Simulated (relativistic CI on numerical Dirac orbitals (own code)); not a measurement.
Calculated at this level of theory: Dirac-Coulomb-Breit CI, KLI orbitals optimised for each configuration, QED by a radiative potential, unscaled Slater integrals (own radial code, finite nucleus).

CI space (outside the closed core [Kr] 4d10): 4f¹⁴5s²5p⁶5d⁹, 4f¹⁴5s²5p⁶5d⁸5f, 4f¹⁴5s²5p⁵5d¹⁰, 4f¹⁴5s²5p⁶5d⁸6s, 4f¹⁴5s²5p⁶5d⁸5g, 4f¹⁴5s²5p⁵5d⁹5f, 4f¹⁴5s5p⁶5d¹⁰, 4f¹⁴5s²5p⁶5d⁸6p, 4f¹⁴5s²5p⁶5d⁷5f6s, 4f¹⁴5s²5p⁵5d⁹5g, 4f¹⁴5s²5p⁶5d⁷6s6p, 4f¹⁴5s5p⁶5d⁹5f, 4f¹⁴5s²5p⁶5d⁸6d, 4f¹⁴5s²5p⁵5d⁹6s, 4f¹⁴5s²5p⁶5d⁷5f5g, 4f¹⁴5s²5p⁶5d⁸7s, 4f¹⁴5s²5p⁶5d⁸6f, 4f¹⁴5s²5p⁶5d⁸7p, 4f¹⁴5s²5p⁵5d⁹6d, 4f¹⁴5s5p⁶5d⁸5f6s, 4f¹³5s²5p⁶5d¹⁰, 4f¹⁴5p⁶5d¹⁰5f, 4f¹⁴5s²5p⁶5d⁷6s², 4f¹⁴5s²5p⁶5d⁶5f6s², 4f¹⁴5s²5p⁶5d⁶5g6s², 4f¹⁴5s²5p⁵5d⁷5f6s², 4f¹⁴5p⁶5d¹⁰6s, 4f¹⁴5p⁵5d¹⁰5f6s. Double excitations out of closed p, d and f shells are left out; levels of such configurations are missing from the list, as are those of other unlisted configurations, and high levels can miss mixing partners.

At this charge energies of transitions that change n are usually good to better than 1 %, and those within a shell (Δn = 0) to a few per cent.

Outline of the computed level scheme of Db XXIX. Lowest level of each configuration: 4f¹⁴5s²5p⁶5d⁹ ²D5/2 at 0.000 eV; 4f¹⁴5s²5p⁵5d¹⁰ ²P°3/2 at 163.910 eV; 4f¹⁴5s²5p⁶5d⁸5f ⁴D°5/2 at 165.909 eV; 4f¹⁴5s²5p⁶5d⁸6s ⁴F9/2 at 184.221 eV.

Some strong electric-dipole decays among the lowest 45 levels: 4f¹⁴5s²5p⁶5d⁸5f ⁴F°5/2 → 4f¹⁴5s²5p⁶5d⁹ ²D5/2 (2.6e+11 s⁻¹); 4f¹⁴5s²5p⁶5d⁸5f ⁴G°7/2 → 4f¹⁴5s²5p⁶5d⁹ ²D5/2 (2.3e+11 s⁻¹); 4f¹⁴5s²5p⁶5d⁸5f ²D°3/2 → 4f¹⁴5s²5p⁶5d⁹ ²D5/2 (1.3e+11 s⁻¹); 4f¹⁴5s²5p⁶5d⁸5f ²P°3/2 → 4f¹⁴5s²5p⁶5d⁹ ²D5/2 (5.7e+10 s⁻¹); 4f¹⁴5s²5p⁶5d⁸5f ⁴D°3/2 → 4f¹⁴5s²5p⁶5d⁹ ²D5/2 (9.4e+09 s⁻¹).

LS names give the leading component of a level, which can be under half, so a name can repeat, a term be missing and a line seem to break the LS rules.

Time and hardware: the run behind this needed 16 s of wall time on one thread of Intel Xeon Platinum 8259CL (Skylake/Cascade Lake). The host was shared with other jobs, which can slow a run.
